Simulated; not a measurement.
Task: These are the eigenvalues of the occupied orbitals of an atom or ion with whole-number occupations (eV). Method: scalar-relativistic Kohn-Sham, SCAN, spin-unpolarised, spherical densities, finite nucleus; meta-GGA in the generalised Kohn-Sham scheme; Fermi nuclear charge, rms radius of each element as measured or else 0.836 A^(1/3) + 0.57 fm; computed with a radial shooting solver on a logarithmic mesh with Libxc functionals.

| orbital | eigenvalue |
|---|---|
| 1s | -207047.9 |
| 2s | -42784.72 |
| 2p | -31477.32 |
| 3s | -11568.21 |
| 3p | -8558.333 |
| 3d | -6830.491 |
| 4s | -3364.855 |
| 4p | -2391.568 |
| 4d | -1732.287 |
| 4f | -1135.582 |
| 5s | -901.2482 |
| 5p | -576.6389 |
| 5d | -333.2528 |
| 6s | -175.6366 |
| 5f | -112.5388 |
| 6p | -86.1473 |
| 6d | -21.9993 |
| 7s | -18.5462 |
| 7p | -4.4902 |

Which element is it, and in what charge state? The configuration may be excited.

Result: Z = 115, moscovium, charge 0: Mc in [Rn] 5f14 6d10 7s2 7p3. The list shows which subshells hold electrons but not how many an open one holds; the 1s level, -7608.9 hartree, gives Z - s = 123.4 by -(Z - s)^2/2, which with screening and relativity narrows Z to a few neighbours, and the depths of the outer levels then fix element, charge and occupations together.

Time and hardware: the calculation behind this took 0.21 s on one thread (processor not recorded).
